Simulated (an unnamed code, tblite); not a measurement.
Removing and adding an electron: Cu(CO)(OMe) (C2H3CuO2). The state is a singlet with charge 0. Geometry: PBE-D4/def2-SVP. The unnamed code, gas phase; energy differences of separate SCF runs; the oxidised species was run as a doublet alone; the reduced species was run as a doublet alone.

Cartesian coordinates in Å:
```
Cu 0.2862 0.5640 -1.1174
C 0.7739 1.9559 -2.0856
O 1.0952 2.9073 -2.6544
O -0.1994 -0.8145 -0.1470
C -0.4324 -1.0817 1.1931
H -1.2468 -0.4524 1.6370
H 0.4704 -0.9328 1.8402
H -0.7472 -2.1458 1.3343
```

The xTB rows come from tblite.

```tsv
level	−HOMO (eV)	vertical IE (eV)	−LUMO (eV)	vertical EA (eV)	HOMO–LUMO gap (eV)	IE − EA (eV)	remarks
GFN1-xTB	10.92	13.86	8.93	5.45	1.98	8.40	–
GFN2-xTB	10.50	13.50	8.63	4.75	1.87	8.75	–
PBE-D4/def2-TZVP	5.46	8.66	3.11	–	2.35	–	–
PBE-D4/def2-TZVPD	5.54	–	3.18	0.29	2.36	–	HOMO above zero (-1 doublet)
r2SCAN-D4/def2-TZVP	5.65	8.61	3.00	–	2.65	–	–
r2SCAN-D4/def2-TZVPD	5.71	–	3.06	0.31	2.66	–	HOMO above zero (-1 doublet)
PBE0-D4/def2-TZVP	6.56	8.53	2.30	–	4.26	–	–
PBE0-D4/def2-TZVPD	6.64	–	2.38	0.37	4.26	–	HOMO above zero (-1 doublet)
```

   A HOMO above zero means that the electron is unbound at that level or that self-interaction error raises the level; the energy of removing that electron tells which. Raw xTB energy differences between charge states are shifted by several eV; the methods need an empirical correction for them.

Time and hardware (inputs of 8 atoms, wall time on Arm Neoverse V2): r2SCAN-D4/def2-TZVPD single point in the unnamed code (2 runs), 4.6 to 23 s each on 4 threads. Each time covers all that its run computed. The hosts were shared, and the unnamed code was a development build.
